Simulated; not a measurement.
Reactions of CH₃Cl₃Ge (`[CH3][Ge]([Cl])([Cl])[Cl]`).

Isolated molecules relaxed with PBE0-D4/def2-TZVP; ΔE leaves out vibrations. CCSD(T)/CBS adds triple-zeta CCSD(T) − MP2 to the extrapolated MP2 energy (def2 sets, frozen cores). This one scheme is used for every species. DFT in def2-TZVPP. For Br, Ge, Mg, Se, Ti outer-core shells are correlated without core-valence functions, which leaves a few kJ/mol of doubt a bond. Scalar relativity is left out up to krypton. Each species was taken in one conformer, which may not be the lowest.

```
                                                                                                           reaction  CCSD(T)/def2-SVP (kcal/mol)  HF/CBS(def2) (kcal/mol)  B2PLYP (kcal/mol)
        `[CH3][Ge]([Cl])([Cl])[Cl]` + `FC(F)CC(F)(F)C(F)(F)F` → `F[C](F)(F)[Ge]([Cl])([Cl])[Cl]` + `CC(F)(F)CC(F)F`                          8.7                     10.0                7.0
`[CH3][Ge]([Cl])([Cl])[Cl]` + `[Cl][Ti]([Cl])([Cl])[Br]` → `[Cl][Ge]([Cl])([Cl])[Br]` + `[CH3][Ti]([Cl])([Cl])[Cl]`                         27.0                     20.4               29.2
                                             `[CH3][Ge]([Cl])([Cl])[Cl]` + H₂Se → `[Cl][Ge]([Cl])([Cl])[SeH]` + CH₄                        -12.2                    -11.6              -13.1
                              `[CH3][Ge]([Cl])([Cl])[Cl]` + `[OH][Mg][Cl]` → `C[O][Mg][Cl]` + `[Cl][GeH]([Cl])[Cl]`                         20.2                     21.8               25.5
                  `[CH3][Ge]([Cl])([Cl])[Cl]` + `N#[C][GeH2][SH]` → `N#[C][Ge]([Cl])([Cl])[Cl]` + `[CH3][GeH2][SH]`                          8.8                     11.5               10.5
                                         `[CH3][Ge]([Cl])([Cl])[Cl]` + `CC(O)S` → `COC(C)S` + `[Cl][GeH]([Cl])[Cl]`                         14.1                     16.9               18.5
```

(1) Give the CCSD(T)/CBS values in the same order. (An estimate is asked.)

Largest T1 diagnostic: 0.023, for `[Cl][Ti]([Cl])([Cl])[Br]`.

Results:

(1) The calculation gave: 8.3, 26.1, -12.4, 27.4, 10.7, 19.9 kcal/mol.

Wall-clock times of runs on species here (3 to 14 atoms): PBE0-D4/def2-TZVPP single point (18 runs), 0.25 to 15 s each on 2 to 4 threads, plus one NVIDIA H100 GPU for 3 of the runs; PBE0-D4/def2-TZVP vibrational analysis (18 runs), 1.7 s to 3.4 min each on 2 to 4 threads, plus one NVIDIA H100 GPU for 3 of the runs. They ran on various AMD EPYC, Arm Neoverse and Intel Xeon processors (where recorded). Some hosts and some GPUs were shared with other jobs. The program was a development build.
